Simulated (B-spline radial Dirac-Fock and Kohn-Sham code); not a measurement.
**Kohn-Sham estimates against Dirac-Fock for the levels of Pu³⁴⁺**

System: Pu³⁴⁺, 1s2 2s2 2p6 3s2 3p6 3d10 4s2 4p6 4d10 4f14.

The density-functional columns are spherical, spin-unpolarised Dirac-Kohn-Sham results without Breit or QED terms: −ε is minus the orbital energy of the initial state and ΔSCF the difference of two total energies. The reference in the last column comes from relaxed Dirac-Fock hole states (ΔSCF) with Breit and QED corrections and a finite nucleus. All numbers are from a radial B-spline solver, in eV; a selection of levels is shown. The Kohn-Sham columns are given as differences from the reference. For the 1s level of heavy atoms much of the gap between ΔSCF and the reference is the Breit and QED part, -793.2 eV here; for other levels the error of the functional can be larger.

```csv
level,LDA −ε − DF,LDA ΔSCF − DF,Dirac-Fock
K (1s),-23.8,+793.3,122897.7
L1 (2s),-200.2,-28.1,24204.3
L2 (2p1/2),-122.9,+98.3,23362.6
L3 (2p3/2),-169.0,+4.1,19147.2
M1 (3s),-130.8,-67.8,6997.9
M2 (3p1/2),-105.5,-38.0,6617.8
M3 (3p3/2),-107.8,-48.4,5628.8
M4 (3d3/2),-83.8,-14.8,5035.9
M5 (3d5/2),-87.2,-20.8,4839.6
N1 (4s),-76.0,-41.6,2578.2
N2 (4p1/2),-65.6,-31.0,2405.1
N3 (4p3/2),-64.8,-32.8,2135.2
N4 (4d3/2),-50.8,-18.4,1859.8
N5 (4d5/2),-50.9,-19.2,1809.6
N6 (4f5/2),-32.5,+0.7,1448.0
N7 (4f7/2),-33.2,-0.3,1434.8
```

For the outermost level NIST gives 1340 ± 70 eV (theoretical); the differences from it are LDA −ε +61.62, LDA ΔSCF +94.49, Dirac-Fock +94.80 eV.

Values without a named source are computed, but for edge energies of neutral atoms, which are taken from tables.
